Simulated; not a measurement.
Ir8+, 69 electrons, occupied as [Xe] 4f(5/2: 6, 7/2: 7) 5d(3/2: 2, 5/2: 0) (not the ground configuration).

All-electron calculation, Dirac Kohn-Sham, PBE, spin-unpolarised, spherical densities, finite nucleus; Fermi nuclear charge, rms radius 5.4032 fm. Program: a radial shooting solver on a logarithmic mesh with Libxc functionals.

Energy parts (eV):
total: -485352.96
kinetic: 552887.59
electron-nucleus: -1208733.20
Hartree: 179851.80
exchange-correlation: -9359.15

Orbitals (lengths in bohr, moments of r in powers of bohr; <r^-3> diverges for s and p1/2; r(max) is where P^2 peaks):
\begin{tabular}{lrrrr}
orbital & occ. & eigenvalue (eV) & r(max) & <r^-3> \\ \hline
1s1/2 & 2 & -76118.04 & 0.01082 & - \\
2s1/2 & 2 & -13419.21 & 0.06251 & - \\
2p1/2 & 2 & -12863.54 & 0.04620 & - \\
2p3/2 & 4 & -11236.22 & 0.05336 & 18750 \\
3s1/2 & 2 & -3243.577 & 0.1759 & - \\
3p1/2 & 2 & -2993.896 & 0.1644 & - \\
3p3/2 & 4 & -2637.537 & 0.1790 & 4313 \\
3d3/2 & 4 & -2219.451 & 0.1397 & 750.1 \\
3d5/2 & 6 & -2142.445 & 0.1437 & 628.6 \\
4s1/2 & 2 & -797.1106 & 0.3973 & - \\
4p1/2 & 2 & -691.5168 & 0.3960 & - \\
4p3/2 & 4 & -606.5989 & 0.4261 & 1031 \\
4d3/2 & 4 & -433.1204 & 0.4200 & 160.0 \\
4d5/2 & 6 & -417.2564 & 0.4293 & 131.3 \\
4f5/2 & 6 & -196.1232 & 0.3892 & 26.82 \\
4f7/2 & 7 & -192.8562 & 0.3937 & 25.57 \\
5s1/2 & 2 & -219.7016 & 0.8758 & - \\
5p1/2 & 2 & -184.5410 & 0.9218 & - \\
5p3/2 & 4 & -168.5601 & 0.9917 & 194.6 \\
5d3/2 & 2 & -117.1738 & 1.136 & 23.34 \\
5d5/2 & 0 & -114.8804 & 1.160 & 19.23 \\
\end{tabular}

The highest occupied level is 5d3/2 at -117.17 eV. The density falls to 0.001 e/bohr^3 at r = 2.56 bohr. The electron density at the nucleus is 1.821e+06 e/bohr^3.

The calculation behind this took 0.21 s of wall time on one thread (processor not recorded).
